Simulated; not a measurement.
`O[SiH](O)/C=C/[SiH3]` + `O[SiH](Br)O[SiH3]` → `[SiH3]O[SiH](Br)O[SiH3]` + `C=C[SiH](O)O`  (ligand exchange at the Si–C bond)

Calculated with an electronic-structure code (gas phase, PBE0-D4/def2-TZVP geometries, no zero-point term in ΔE). CCSD(T)/CBS is the MP2 limit (def2-TZVPP, def2-QZVPP) plus CCSD(T) − MP2 in def2-TZVPP, frozen cores. Functionals use def2-TZVPP. B3LYP here is the variant with VWN-RPA as its local correlation; programs differ in this. For Br outer-core shells are correlated without core-valence functions, which leaves a few kJ/mol of doubt a bond. Scalar relativity is left out up to krypton. One conformer a species, not always the lowest.

`O[SiH](O)/C=C/[SiH3]`:

Cartesian coordinates in Å:
```
O -1.812 0.355 2.232
Si -1.686 0.015 0.633
O -2.051 1.306 -0.319
C 0.087 -0.434 0.358
C 0.818 0.090 -0.632
Si 2.605 -0.338 -0.937
H -2.678 0.556 2.587
H -2.629 -1.084 0.275
H -2.833 1.239 -0.866
H 0.553 -1.157 1.030
H 0.337 0.817 -1.288
H 2.783 -0.902 -2.304
H 3.044 -1.339 0.070
H 3.461 0.875 -0.837
```

`O[SiH](Br)O[SiH3]`:

```xyz
10

O    -1.326    0.710    1.969
Si   -0.073   -0.110    1.341
Br   -0.657   -2.231    0.992
O     0.419    0.497   -0.073
Si    0.651    0.194   -1.673
H    -2.188    0.638    1.556
H     1.008   -0.054    2.332
H    -0.653   -0.069   -2.331
H     1.543   -0.977   -1.848
H     1.275    1.401   -2.264
```

`[SiH3]O[SiH](Br)O[SiH3]`:

Cartesian coordinates in Å:
```
Si 0.992 -0.341 -2.257
O 1.096 -0.868 -0.701
Si 0.986 -0.423 0.845
Br 1.736 1.662 1.040
O -0.542 -0.470 1.363
Si -1.930 0.401 1.514
H 2.161 0.513 -2.579
H 0.980 -1.539 -3.129
H -0.260 0.434 -2.446
H 1.813 -1.311 1.670
H -1.752 1.461 2.536
H -2.996 -0.538 1.933
H -2.283 1.018 0.210
```

`C=C[SiH](O)O`:

Z-matrix (Å, degrees):
```
Si
C 1 1.850
O 1 1.645 2 111.7
O 1 1.645 2 105.0 3 122.8
H 1 1.482 2 113.5 3 -116.0
C 2 1.331 1 123.3 3 -125.4
H 2 1.089 1 118.4 3 54.2
H 3 0.959 1 116.8 2 49.8
H 4 0.958 1 117.3 2 173.4
H 6 1.087 2 122.2 1 179.5
H 6 1.086 2 121.3 1 -0.5
```

(1) Is it downhill or uphill in electronic energy at CCSD(T)/CBS, and by how much? (Best estimate.)

(2) What do these levels give: PBE-D4, B3LYP-D4, ωB97X-V, ωB97M-V, PBE, HF/def2-TZVPP, MP2/def2-TZVPP, CCSD/def2-TZVPP, CCSD(T)/def2-TZVPP, MP2/def2-QZVPP, SCS-MP2/def2-QZVPP, CCSD/CBS(def2)? (An estimate is asked.)

Largest T1 diagnostic among the species: 0.012.

Results:

(1) The program gave: Downhill: ΔE = -111.4 kJ/mol.

(2) Computed: PBE-D4 -94.4, B3LYP-D4 -113.0, ωB97X-V -110.1, ωB97M-V -109.3, PBE -92.0, HF/def2-TZVPP -129.8, MP2/def2-TZVPP -111.9, CCSD/def2-TZVPP -114.1, CCSD(T)/def2-TZVPP -111.0, MP2/def2-QZVPP -112.8, SCS-MP2/def2-QZVPP -116.6, CCSD/CBS(def2) -114.5 kJ/mol.

The D4 term adds −3.7 kJ/mol with B3LYP and −2.4 kJ/mol with PBE0; it sums over pairs of atoms, weighted by their polarisabilities, and B3LYP, whose exchange is more repulsive, gets the larger term. In def2-TZVPP, CCSD(T) changes the Hartree–Fock value by +18.8 kJ/mol (the triples alone add +3.1 kJ/mol) and MP2 changes it by +17.9 kJ/mol. From PBE to PBE0 (25 % exact exchange), in def2-TZVPP and without D4, ΔE moves by −6.8 kJ/mol.

Wall times of runs on species here (10 to 14 atoms): PBE-D4/def2-TZVPP single point (4 runs), 1.9 to 63 s each on 2 to 4 threads, plus one NVIDIA H100 GPU for 2 of the runs; B3LYP-D4/def2-TZVPP single point (4 runs), 3.9 to 23 s each on 2 to 4 threads, plus one NVIDIA H100 GPU for 2 of the runs; B97M-V/def2-TZVPP single point (2 runs), 7.5 s each on 4 threads; wB97M-V/def2-TZVPP single point (4 runs), 4.7 to 17 s each on 2 to 4 threads, plus one NVIDIA H100 GPU for 2 of the runs; CCSD(T)/def2-TZVPP single point (4 runs), 6 s to 3.7 min each on 2 to 4 threads, plus one NVIDIA H100 GPU for 2 of the runs; PBE0-D4/def2-TZVP vibrational analysis (2 runs), 2.1 to 3 min each on 4 threads. They ran on various AMD EPYC and Arm Neoverse processors. The hosts and some GPUs were shared, and the program was a development build.
